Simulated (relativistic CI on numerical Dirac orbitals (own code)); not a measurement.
**Electric-dipole lines of Ra⁹⁺**

Method of calculation: Dirac-Coulomb-Breit CI, separate exchange-only KLI orbitals for each configuration, model QED (radiative potential, 1s self-energy scaled to tabulated hydrogen-like ionisation energies), unscaled Slater integrals (own radial code, finite nucleus).

Configuration list (outside the closed core [Xe] 4f14): 5d10 6s, 5d10 6p, 5d10 6d, 5d10 5f, 5d9 6s2, 5d10 6f, 5d9 6s 5f, 5d10 6g, 5d10 7s, 5d9 6s 6p, 5d10 7p, 5d9 6s 5g. Double excitations out of closed p, d and f shells are left out; levels of such configurations are missing from the list, as are those of other unlisted configurations, and high levels can miss mixing partners.

| λ vac (nm) | Lower | Upper | A (s⁻¹) | log gf | S velocity/length |
| --- | --- | --- | --- | --- | --- |
| 11.578 | 5d10 6s 2S_1/2 [1] | 5d9 6s 5f 2P°_3/2 [78] | 2.95e+12 | 1.37 | 0.56 |
| 11.583 | 5d10 6s 2S_1/2 [1] | 5d9 6s 5f 2P°_1/2 [77] | 2.94e+12 | 1.07 | 0.56 |
| 17.439 | 5d10 6s 2S_1/2 [1] | 5d9 6s 6p 2P°_1/2 [24] | 7.17e+10 | -0.18 | 0.79 |
| 17.494 | 5d10 6s 2S_1/2 [1] | 5d9 6s 6p 2P°_3/2 [23] | 3.25e+10 | -0.22 | 0.78 |
| 19.663 | 5d10 5f 2F°_5/2 [4] | 5d10 6g 2G_7/2 [76] | 3.97e+10 | 0.26 | 0.95 |
| 19.800 | 5d10 5f 2F°_7/2 [5] | 5d10 6g 2G_9/2 [75] | 4.08e+10 | 0.38 | 0.93 |
| 24.693 | 5d9 6s 5f 4P°_5/2 [38] | 5d9 6s 5g 4F_7/2 [84] | 4.45e+10 | 0.51 | 0.87 |
| 25.020 | 5d9 6s 5f 4H°_7/2 [62] | 5d9 6s 5g 4I_9/2 [104] | 7.95e+10 | 0.87 | 0.91 |
| 25.055 | 5d9 6s 5f 4H°_13/2 [40] | 5d9 6s 5g 4I_15/2 [81] | 8.89e+10 | 1.13 | 0.89 |
| 25.072 | 5d9 6s 5f 4H°_11/2 [41] | 5d9 6s 5g 4I_13/2 [83] | 7.84e+10 | 1.01 | 0.91 |
| 25.089 | 5d9 6s 5f 2D°_5/2 [61] | 5d9 6s 5g 4D_7/2 [103] | 6.80e+10 | 0.71 | 0.89 |
| 25.141 | 5d9 6s 5f 4H°_9/2 [44] | 5d9 6s 5g 4I_11/2 [86] | 5.26e+10 | 0.78 | 0.92 |
| 25.219 | 5d9 6s 5f 4H°_9/2 [63] | 5d9 6s 5g 4I_11/2 [105] | 6.01e+10 | 0.84 | 0.91 |
| 25.376 | 5d9 6s 5f 4F°_7/2 [45] | 5d9 6s 5g 4G_9/2 [85] | 5.04e+10 | 0.69 | 0.93 |
| 25.411 | 5d9 6s 5f 2H°_11/2 [66] | 5d9 6s 5g 2I_13/2 [108] | 8.41e+10 | 1.06 | 0.91 |
| 25.533 | 5d9 6s 5f 4F°_9/2 [49] | 5d9 6s 5g 4G_11/2 [88] | 4.64e+10 | 0.74 | 0.92 |
| 25.546 | 5d9 6s 5f 2H°_11/2 [51] | 5d9 6s 5g 2I_13/2 [96] | 5.65e+10 | 0.89 | 0.93 |
| 25.652 | 5d9 6s 5f 2H°_9/2 [69] | 5d9 6s 5g 2I_11/2 [111] | 5.67e+10 | 0.83 | 0.95 |
| 25.709 | 5d9 6s 5f 2G°_9/2 [52] | 5d9 6s 5g 2H_11/2 [95] | 6.90e+10 | 0.91 | 0.95 |
| 25.749 | 5d9 6s 5f 4G°_7/2 [68] | 5d9 6s 5g 4G_9/2 [107] | 6.91e+10 | 0.84 | 0.94 |
| 25.816 | 5d9 6s 5f 2F°_7/2 [55] | 5d9 6s 5g 2H_9/2 [98] | 5.35e+10 | 0.73 | 0.94 |
| 25.888 | 5d9 6s 5f 2G°_9/2 [71] | 5d9 6s 5g 2H_11/2 [116] | 7.37e+10 | 0.95 | 0.95 |
| 25.996 | 5d9 6s 5f 2F°_7/2 [72] | 5d9 6s 5g 2G_9/2 [114] | 5.88e+10 | 0.78 | 0.97 |
| 25.999 | 5d9 6s 5f 4G°_11/2 [53] | 5d9 6s 5g 4H_13/2 [87] | 5.15e+10 | 0.86 | 0.95 |
| 26.283 | 5d9 6s 5f 2G°_9/2 [58] | 5d9 6s 5g 2H_11/2 [101] | 6.25e+10 | 0.89 | 0.98 |
| 26.338 | 5d9 6s 5f 2G°_7/2 [74] | 5d9 6s 5g 2H_9/2 [118] | 6.43e+10 | 0.83 | 1.00 |
| 34.446 | 5d10 6p 2P°_3/2 [3] | 5d10 7s 2S_1/2 [11] | 3.04e+10 | 0.03 | 0.93 |
| 36.670 | 5d10 6p 2P°_1/2 [2] | 5d10 6d 2D_3/2 [7] | 3.14e+10 | 0.40 | 0.92 |
| 41.977 | 5d9 6s2 2D_5/2 [6] | 5d9 6s 6p 2D°_5/2 [29] | 3.28e+10 | 0.72 | 0.74 |
| 42.267 | 5d9 6s2 2D_3/2 [8] | 5d9 6s 6p 2D°_3/2 [43] | 3.16e+10 | 0.53 | 0.74 |
| 43.593 | 5d9 6s2 2D_3/2 [8] | 5d9 6s 6p 2F°_5/2 [39] | 2.52e+10 | 0.63 | 0.80 |
| 43.629 | 5d9 6s2 2D_5/2 [6] | 5d9 6s 6p 2P°_3/2 [27] | 2.91e+10 | 0.52 | 0.82 |
| 43.637 | 5d9 6s2 2D_5/2 [6] | 5d9 6s 6p 2F°_7/2 [26] | 2.88e+10 | 0.82 | 0.81 |
| 44.166 | 5d10 6d 2D_3/2 [7] | 5d10 6f 2F°_5/2 [33] | 2.75e+10 | 0.68 | 0.94 |
| 44.585 | 5d9 6s2 2D_3/2 [8] | 5d9 6s 6p 2P°_1/2 [37] | 2.33e+10 | 0.14 | 0.80 |
| 46.416 | 5d10 6d 2D_5/2 [9] | 5d10 6f 2F°_7/2 [35] | 3.06e+10 | 0.90 | 0.95 |
| 46.765 | 5d10 6p 2P°_3/2 [3] | 5d10 6d 2D_5/2 [9] | 2.48e+10 | 0.69 | 0.95 |
| 47.922 | 5d10 6s 2S_1/2 [1] | 5d10 6p 2P°_3/2 [3] | 1.08e+10 | 0.17 | 0.45 |
| 56.650 | 5d10 6f 2F°_5/2 [33] | 5d10 6g 2G_7/2 [76] | 1.04e+10 | 0.60 | 1.03 |
| 57.395 | 5d10 6f 2F°_7/2 [35] | 5d10 6g 2G_9/2 [75] | 1.09e+10 | 0.73 | 1.03 |
| 60.826 | 5d10 6d 2D_5/2 [9] | 5d10 7p 2P°_3/2 [25] | 8.68e+09 | 0.28 | 1.00 |
| 67.182 | 5d10 6d 2D_3/2 [7] | 5d10 7p 2P°_1/2 [19] | 8.00e+09 | 0.03 | 0.94 |
| 86.666 | 5d10 5f 2F°_7/2 [5] | 5d10 6d 2D_5/2 [9] | 2.02e+09 | 0.14 | 0.80 |
| 94.661 | 5d10 5f 2F°_5/2 [4] | 5d10 6d 2D_3/2 [7] | 1.53e+09 | -0.09 | 0.74 |
| 113.72 | 5d10 7s 2S_1/2 [11] | 5d10 7p 2P°_3/2 [25] | 3.05e+09 | 0.37 | 1.00 |

Terms are leading LS components. Brackets give the number of a level in order of energy, since labels repeat. The list gives strong lines, with weight on those to low levels. Levels whose partners in the same complex of configurations lie outside the list can be far off, and so can their lines. Rates are taken at the computed energies, electric ones in the length gauge. A velocity-to-length ratio far from 1 marks an uncertain rate.

At this charge transitions that keep the count of f electrons are usually good to a few per cent. Levels and lines within the n = 5 or 6 shells can be off by up to 10 % or somewhat more, and those that change n by about 2 %, since core polarisation is missing. Levels that differ in their count of f electrons can be misplaced by several ten thousand cm⁻¹, since the correlation energy of f electrons is missing or only estimated; rates across such gaps can be off by orders of magnitude.

LS names give the leading component of a level, which can be under half, so a name can repeat, a term be missing and a line seem to break the LS rules.

The run behind this took 1.1 s on one thread of Arm Neoverse V2. The host was shared with other jobs, which can slow a run.
